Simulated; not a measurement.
At3.25+, configuration [Xe] 4f14 5d10 6p(up 1.5, down 1.5) 6s(up 0.5, down 0.25) (fractional occupations, a model configuration). Calculated with a radial shooting solver on a logarithmic mesh with Libxc functionals: scalar-relativistic Kohn-Sham, PBEsol, spin-polarised, spherical densities, finite nucleus; Fermi nuclear charge, rms radius 5.5391 fm.

Normalised radial functions P(r) = r R(r), r in bohr:

r	5p down	6s up	6p up
0.002615	0.0168	0.0821	0.0065
0.003044	0.0214	0.0882	0.0083
0.003515	0.0270	0.0936	0.0104
0.004092	0.0342	0.0986	0.0133
0.004726	0.0428	0.1023	0.0166
0.005502	0.0540	0.1046	0.0209
0.006405	0.0679	0.1048	0.0263
0.007397	0.0838	0.1023	0.0325
0.008612	0.1041	0.0962	0.0403
0.009945	0.1267	0.0864	0.0491
0.01158	0.1545	0.0711	0.0598
0.01348	0.1861	0.0504	0.0720
0.01557	0.2188	0.0255	0.0847
0.01812	0.2550	-0.0059	0.0987
0.02093	0.2887	-0.0395	0.1117
0.02436	0.3202	-0.0767	0.1239
0.02836	0.3423	-0.1123	0.1324
0.03276	0.3489	-0.1402	0.1349
0.03813	0.3337	-0.1578	0.1289
0.04404	0.2916	-0.1579	0.1124
0.05127	0.2128	-0.1353	0.0817
0.05969	0.0972	-0.0869	0.0368
0.06893	-0.0409	-0.0194	-0.0168
0.08025	-0.2024	0.0662	-0.0792
0.09342	-0.3539	0.1504	-0.1376
0.1079	-0.4564	0.2088	-0.1766
0.1256	-0.4851	0.2257	-0.1865
0.1451	-0.4107	0.1844	-0.1561
0.1689	-0.2181	0.0793	-0.0796
0.1966	0.0652	-0.0686	0.0314
0.227	0.3592	-0.2093	0.1447
0.2643	0.6097	-0.3065	0.2379
0.3052	0.7081	-0.3074	0.2681
0.3554	0.6082	-0.1943	0.2167
0.4137	0.2986	0.0125	0.0826
0.4778	-0.1292	0.2366	-0.0918
0.5562	-0.6145	0.4213	-0.2737
0.6423	-0.9961	0.4793	-0.3895
0.7478	-1.2273	0.3802	-0.4063
0.8705	-1.2491	0.1314	-0.2969
1.005	-1.1044	-0.1844	-0.0930
1.17	-0.8493	-0.5166	0.1818
1.352	-0.5863	-0.7564	0.4424
1.574	-0.3478	-0.8809	0.6615
1.832	-0.1791	-0.8644	0.7825
2.116	-0.0828	-0.7440	0.7924
2.463	-0.0310	-0.5556	0.7034
2.844	-0.0101	-0.3694	0.5559
3.311	-0.0025	-0.2068	0.3797
3.855	-0.0005	-0.0982	0.2249
4.452	-0.0001	-0.0409	0.1185
5.183	0.0000	-0.0132	0.0504
5.986	0.0000	-0.0036	0.0186
6.968	0.0000	-0.0007	0.0051

5p down: eigenvalue -152.07 eV, 3 radial nodes at r = 0.0662, 0.190, 0.459 bohr, <r> = 0.893 bohr, 90 % of the charge inside 1.28 bohr. 6s up: eigenvalue -51.385 eV, 5 radial nodes at r = 0.0176, 0.0715, 0.184, 0.410, 0.926 bohr, <r> = 1.82 bohr, 90 % of the charge inside 2.59 bohr. 6p up: eigenvalue -35.915 eV, 4 radial nodes at r = 0.0660, 0.189, 0.444, 1.06 bohr, <r> = 2.20 bohr, 90 % of the charge inside 3.15 bohr.

The run behind this needed 0.38 s (wall time) on one thread (processor not recorded).
